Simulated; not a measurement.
One change: `C[CH2][In]([F])[SH]` becomes `[F][In]([SH])[Br]`.

PBE0-D4/def2-TZVP geometries, multiplicity 1. Each molecule was computed in one conformer, which needn't be the lowest.

Elements past krypton have def2 core potentials. Scalar relativity is left out up to krypton.

```json
{"property": "HOMO–LUMO gap (B3LYP/def2-TZVPP) / eV", "`C[CH2][In]([F])[SH]`": "5.84"}
{"property": "LUMO energy (PBE0/def2-TZVPP) / eV", "`C[CH2][In]([F])[SH]`": "-1.23"}
{"property": "HOMO–LUMO gap (ωB97M-V/def2-TZVPP) / eV", "`C[CH2][In]([F])[SH]`": "10.20"}
{"property": "size of the dipole moment (B3LYP/def2-TZVPP) / D", "`C[CH2][In]([F])[SH]`": "4.47"}
{"property": "HOMO–LUMO gap (PBE0/def2-TZVPP) / eV", "`C[CH2][In]([F])[SH]`": "6.40"}
{"property": "size of the dipole moment (PBE/def2-TZVPP) / D", "`C[CH2][In]([F])[SH]`": "4.35"}
```

Task: What does the change do to each property? (Estimate.)

Result: Computed: 
| property | `[F][In]([SH])[Br]` | shift |
| --- | --- | --- |
| HOMO–LUMO gap (B3LYP/def2-TZVPP) / eV | 5.19 | -0.65 |
| LUMO energy (PBE0/def2-TZVPP) / eV | -2.59 | -1.36 |
| HOMO–LUMO gap (ωB97M-V/def2-TZVPP) / eV | 9.86 | -0.34 |
| size of the dipole moment (B3LYP/def2-TZVPP) / D | 2.47 | -2.00 |
| HOMO–LUMO gap (PBE0/def2-TZVPP) / eV | 5.75 | -0.65 |
| size of the dipole moment (PBE/def2-TZVPP) / D | 2.35 | -2.00 |

With PBE0 the HOMO falls by 0.70 eV and the LUMO falls by 1.36 eV, so the gap narrows by about 0.66 eV. PBE moves the HOMO by -0.68 eV and ωB97M-V by -0.69 eV. The zero-point energy changes by -167.7 kJ/mol with -18 modes. Dipoles are sizes alone; their direction can turn.

B3LYP here is the variant with VWN-RPA as its local correlation; programs differ in this.

Spin–orbit coupling is left out; it splits and shifts lone-pair levels of the heavy atoms by tenths of an eV.

Positive LUMOs are unbound, so they and the gaps depend on the basis.

Wall times of runs on species here (5 to 11 atoms): PBE0-D4/def2-TZVPP single point (2 runs), 2.1 to 7 s each; B97M-V/def2-TZVPP single point (2 runs), 5 to 19 s each; wB97M-V/def2-TZVPP single point (2 runs), 7 to 25 s each; PBE0-D4/def2-TZVP relaxation (2 runs), 23 s to 4.1 min each; PBE0-D4/def2-TZVP vibrational analysis (2 runs), 60 s to 6.2 min each. They ran on 4 threads (processor not recorded). The program was a development build.
